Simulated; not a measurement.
Harmonic frequencies (cm⁻¹) at PBE0-D4/def2-TZVP from the program: 86, 102, 173, 193, 338, 441, 505, 521, 737, 802, 859, 895, 930, 934, 2220, 2232, 2236, 2245.

Which molecule is it?
A. `F[SiH]([SiH3])I`
B. `N[SiH](S)I`
C. `C#[C][Zn][F]`
D. `C#CN1CS[SiH2]1`

A.

Wall times of runs on species here: PBE0-D4/def2-TZVP vibrational analysis (4 runs), 67 s to 4.1 min each. They ran on 2 to 4 threads of Arm Neoverse V1. Shared hosts; development build.
